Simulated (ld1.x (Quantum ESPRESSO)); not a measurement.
# Scattering properties, TM potential for gold (Au)

Au, norm-conserving Troullier–Martins (Kleinman–Bylander form), made with ld1.x (Quantum ESPRESSO) 7.5 (LDA (PZ), scalar-relativistic). Core [Xe] 4f14, reference 5d10 6s0.5 6p0 (charge +0.5). Waves: 6s (bound): rc 2.45 bohr; 6p (bound, empty): rc 3.20 bohr; 5d (bound): rc 1.95 bohr. Local part: all-electron potential smoothed inside 2.50 bohr (lloc = -2). Core correction: none.

The phase is arctan(r·u′/u) with u = r·R(r), unwrapped; energies in Ry, scanned from -3 to 5 Ry. A pole is an energy at which the radial function vanishes at the test radius. The pseudo phase is shifted by a multiple of π to meet the all-electron one at the reference energy, and phase errors are pseudo minus all-electron; the curves can meet again beyond the range given. Levels narrower than the energy grid can be missing from the lists of poles.

```json
{"channel": "s", "radius (bohr)": "3.49", "reference energy (Ry)": "-0.72", "poles, all-electron": "-0.23, 4.16", "poles, pseudo": "-0.24, 2.81", "unbroken range about the reference energy with phases within 0.05 rad": "below 1.0", "phase error 1 Ry above the reference energy (rad)": "-0.006"}
{"channel": "p", "radius (bohr)": "3.49", "reference energy (Ry)": "-0.27", "poles, all-electron": "0.76", "poles, pseudo": "0.71, 3.42", "unbroken range about the reference energy with phases within 0.05 rad": "below 1.4", "phase error 1 Ry above the reference energy (rad)": "-0.012"}
{"channel": "d", "radius (bohr)": "3.49", "reference energy (Ry)": "-0.83", "poles, all-electron": "-0.76, 2.50", "poles, pseudo": "-0.76, 2.70", "unbroken range about the reference energy with phases within 0.05 rad": "below 0.5", "phase error 1 Ry above the reference energy (rad)": "+0.014"}
```

Phases in the d channel:

| E (Ry) | all-electron | pseudo |
| --- | --- | --- |
| -3.00 | 1.401 | 1.401 |
| -2.76 | 1.393 | 1.393 |
| -2.52 | 1.383 | 1.384 |
| -2.28 | 1.373 | 1.373 |
| -2.04 | 1.359 | 1.359 |
| -1.80 | 1.342 | 1.342 |
| -1.56 | 1.318 | 1.319 |
| -1.32 | 1.280 | 1.280 |
| -1.08 | 1.183 | 1.185 |
| -0.84 | -1.047 | -1.047 |
| -0.60 | -1.749 | -1.748 |
| -0.36 | -1.844 | -1.841 |
| -0.12 | -1.923 | -1.918 |
| 0.12 | -2.031 | -2.019 |
| 0.36 | -2.219 | -2.189 |
| 0.60 | -2.630 | -2.545 |
| 0.84 | -3.447 | -3.282 |
| 1.08 | -4.086 | -3.981 |
| 1.32 | -4.365 | -4.307 |
| 1.56 | -4.503 | -4.463 |
| 1.80 | -4.584 | -4.553 |
| 2.04 | -4.640 | -4.613 |
| 2.28 | -4.681 | -4.656 |
| 2.52 | -4.715 | -4.690 |
| 2.76 | -4.746 | -4.719 |
| 3.00 | -4.775 | -4.745 |
| 3.24 | -4.805 | -4.770 |
| 3.48 | -4.840 | -4.795 |
| 3.72 | -4.882 | -4.823 |
| 3.96 | -4.940 | -4.855 |
| 4.20 | -5.031 | -4.895 |
| 4.44 | -5.205 | -4.951 |
| 4.68 | -5.643 | -5.038 |
| 4.92 | -6.643 | -5.196 |

Run time: the calculation behind this took 2.5 s (wall time) on one thread (processor not recorded).
